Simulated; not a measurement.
All-electron atom: Ir3.25+ in [Xe] 4f14 5d(up 3.5, down 2.25) (fractional occupations, a model configuration).

Method: scalar-relativistic Kohn-Sham, LDA (Slater exchange, Perdew-Wang correlation), spin-polarised, spherical densities, point nucleus; computed with a radial shooting solver on a logarithmic mesh with Libxc functionals.

Energy parts (eV):
part                       energy
total                  -484770.46
kinetic                 538961.17
electron-nucleus      -1200678.02
Hartree                 186060.00
exchange-correlation     -9113.60

Orbitals (lengths in bohr, moments of r in powers of bohr; <r^-3> diverges for s and p1/2):
orbital  occ.  eigenvalue (eV)  <r^-3>
1s up       1        -76112.31       -
1s down     1        -76112.31       -
2s up       1        -13345.42       -
2s down     1        -13345.33       -
2p up       3        -11602.06   23030
2p down     3        -11601.99   23030
3s up       1        -3148.346       -
3s down     1        -3148.304       -
3p up       3        -2638.709    5214
3p down     3        -2638.663    5214
3d up       5        -2077.066   657.3
3d down     5        -2077.001   657.2
4s up       1        -699.0708       -
4s down     1        -698.9818       -
4p up       3        -531.8754    1240
4p down     3        -531.7858    1240
4d up       5        -326.5985   135.5
4d down     5        -326.4915   135.5
4f up       7         -98.2590   25.03
4f down     7         -98.0970   25.07
5s up       1        -133.9328       -
5s down     1        -133.3123       -
5p up       3         -90.3042   203.4
5p down     3         -89.5561   204.5
5d up     3.5         -40.8825   13.09
5d down  2.25         -40.0520   13.08

The highest occupied level is 5d down at -40.052 eV. Spin moment in Bohr magnetons: 1.25. Summed over all electrons, <r^2> = 36.22 bohr^2, which gives a Langevin (diamagnetic) susceptibility term of -28.7 x 10^-6 cm^3/mol. The density falls to 0.001 e/bohr^3 at r = 3.31 bohr.

Cost: the run behind this took 0.33 s of wall time on one thread (processor not recorded).
